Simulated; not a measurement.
Reactions of C$_{2}$H$_{7}$OSb (`C[CH2][SbH][OH]`).

Gas-phase electronic energies from the program, PBE0-D4/def2-TZVP geometries. CCSD(T)/CBS adds triple-zeta CCSD(T) − MP2 to the extrapolated MP2 energy (def2 sets, frozen cores). This one scheme is used for every species. def2 core potentials past Kr. For Ge, Sb outer-core shells are correlated without core-valence functions, which leaves a few kJ/mol of doubt a bond. Scalar relativity is left out up to krypton. One conformer a species, not always the lowest.

| reaction | CCSD/CBS(def2) (kJ/mol) | HF/CBS(def2) (kJ/mol) | CCSD(T)/CBS(def2) (kJ/mol) |
| --- | --- | --- | --- |
| `C[CH2][SbH][OH]` + `OB(F)F` → `CCOB(F)F` + `[OH][SbH2]` | 67 | 42 | 69 |
| `C[CH2][SbH][OH]` + `PS` → `CSP` + `[CH3][SbH][OH]` | 2 | 0 | 1 |
| `C[CH2][SbH][OH]` + `B[SiH2]C` → `B[SiH](C)CC` + `[OH][SbH2]` | -1 | -6 | -1 |
| `C[CH2][SbH][OH]` + `B[NH][GeH3]` → `B[N](C)[GeH3]` + `[CH3][SbH][OH]` | 24 | 26 | 23 |

Largest T1 diagnostic: 0.014, for `[OH][SbH2]`.

Wall-clock times of runs on species here: PBE0-D4/def2-TZVP vibrational analysis (9 runs), 20 s to 4.2 min each. They ran on 2 to 4 threads of various AMD EPYC, Arm Neoverse and Intel Xeon processors (where recorded), plus one NVIDIA H100 GPU for one of the runs. Some shared hosts and GPUs; development build.
